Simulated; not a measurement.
A set of 12 reactions (group exchange), with CCSD(T)/CBS values in kJ/mol:

```json
{"reaction": "`N=C(O)[CH2][SnH3]` + `C=C[O][AlH][OH]` → `C=C[O][AlH][SnH3]` + `N=C(O)CO`", "ΔE": "180.9"}
{"reaction": "`CO[SiH](O)O[SiH3]` + `COCC=N` → `CO[SiH2]O[SiH3]` + `COCC(=N)O`", "ΔE": "117.0"}
{"reaction": "`FC1([SeH])C[SiH2]1` + `N[SiH2][SiH3]` → `N[SiH]([SiH3])[SeH]` + `FC1C[SiH2]1`", "ΔE": "-102.1"}
{"reaction": "`[SnH3][CH2]C1=CC1` + `C[SiH2]F` → `C[SiH](F)[SnH3]` + `CC1=CC1`", "ΔE": "-28.1"}
{"reaction": "`B[O][AlH][BH2]` + `OC(Cl)I` → `B[O][AlH][OH]` + `BC(Cl)I`", "ΔE": "-281.8"}
{"reaction": "`[F][Al]([Cl])[SeH]` + `CNCSC` → `C[NH][Al]([F])[Cl]` + `CSC[SeH]`", "ΔE": "10.1"}
{"reaction": "`SC[TeH]` + `C=CC(C)C` → `CC(C)[TeH]` + `C=CCS`", "ΔE": "-3.9"}
{"reaction": "`C=CC=S` + `CC` → `CCC=S` + `C=C`", "ΔE": "25.7"}
{"reaction": "`[AlH2][SiH]([SiH3])O[SiH3]` + `C=CBr` → `[SiH3]/C=C/Br` + `[AlH2][SiH2]O[SiH3]`", "ΔE": "-2.1"}
{"reaction": "`BN[SiH2]C` + `CCSC(C)C` → `CBN[SiH2]C` + `CCSCC`", "ΔE": "-40.2"}
{"reaction": "`[CH3][SnH]([CH3])[OH]` + `BrI` → `[CH3][SnH]([OH])[Br]` + `CI`", "ΔE": "-125.7"}
{"reaction": "`[SiH3]C=S` + `CC1B[SiH2]1` → `[SiH3]C1B[SiH2]1` + `CC=S`", "ΔE": "-55.1"}
```

Calculated with an electronic-structure code (gas phase, PBE0-D4/def2-TZVP geometries, no zero-point term in ΔE). CCSD(T)/CBS adds triple-zeta CCSD(T) − MP2 to the extrapolated MP2 energy (def2 sets, frozen cores). This one scheme is used for every species. Functionals use def2-TZVPP. def2 core potentials past Kr. For Br, I, Se, Sn, Te outer-core shells are correlated without core-valence functions, which leaves a few kJ/mol of doubt a bond. Scalar relativity is left out up to krypton. Each species was taken in one conformer, which may not be the lowest. Close contacts that the SMILES don't draw, and that count in the energies: I···B 2.47 Å in `BC(Cl)I`.

Problem. Give the mean, mean absolute and largest difference (level minus CCSD(T)/CBS, kJ/mol) for: PBE0-D4, ωB97X-V, PBE, r2SCAN, PBE0, HF/def2-TZVPP, SCS-MP2/def2-TZVPP, CCSD/def2-TZVPP, CCSD(T)/def2-TZVPP, MP2/def2-QZVPP, SCS-MP2/def2-QZVPP, HF/CBS(def2), MP2/CBS(def2), CCSD/CBS(def2). (Best estimate.)

Solution. The calculation gave: 
| level | mean | mean absolute | largest |
| --- | --- | --- | --- |
| PBE0-D4 | -1.9 | 8.5 | -19.8 |
| ωB97X-V | -1.3 | 5.8 | 19.5 |
| PBE | -0.7 | 10.6 | -25.6 |
| r2SCAN | -1.8 | 5.9 | -14.0 |
| PBE0 | -2.1 | 8.7 | -22.3 |
| HF/def2-TZVPP | -2.5 | 8.5 | 28.2 |
| SCS-MP2/def2-TZVPP | -0.1 | 5.1 | -9.8 |
| CCSD/def2-TZVPP | -0.4 | 2.1 | 6.5 |
| CCSD(T)/def2-TZVPP | 0.1 | 2.2 | 4.3 |
| MP2/def2-QZVPP | -1.2 | 6.1 | -19.5 |
| SCS-MP2/def2-QZVPP | -0.1 | 4.5 | 10.0 |
| HF/CBS(def2) | -2.0 | 7.9 | 26.4 |
| MP2/CBS(def2) | -1.3 | 5.8 | -20.0 |
| CCSD/CBS(def2) | -0.5 | 1.7 | 4.1 |

The largest T1 diagnostic in the set is 0.016, for `C=CC=S` (customary mark 0.02).

CCSD(T)/CBS is a level of theory with its own doubt, and the functionals carry their triple-zeta basis error, so these figures describe this set and don't rank the functionals.

Wall times of runs on species here (2 to 18 atoms): PBE0-D4/def2-TZVPP single point (48 runs), 0.5 to 10 s each on 2 to 4 threads, plus one NVIDIA H100 GPU for 4 of the runs; wB97X-V/def2-TZVPP single point (48 runs), 1.5 to 16 s each on 2 to 4 threads, plus one NVIDIA H100 GPU for 4 of the runs; CCSD(T)/def2-QZVPP single point (6 runs), 7 s to 4.8 min each on 2 to 4 threads, plus one NVIDIA H100 GPU for 3 of the runs; PBE0-D4/def2-TZVP relaxation (48 runs), 2.7 s to 2.4 min each on 2 to 4 threads, plus one NVIDIA H100 GPU for 4 of the runs; CCSD(T)/def2-TZVPP single point (48 runs), 1.6 s to 17 min each on 2 to 4 threads, plus one NVIDIA H100 GPU for 7 of the runs; PBE0-D4/def2-TZVP vibrational analysis (34 runs), 6.5 s to 4 min each on 2 to 4 threads. They ran on various AMD EPYC, Arm Neoverse and Intel Xeon processors (where recorded). Some hosts and some GPUs were shared, so the times are rough. The program was a development build.
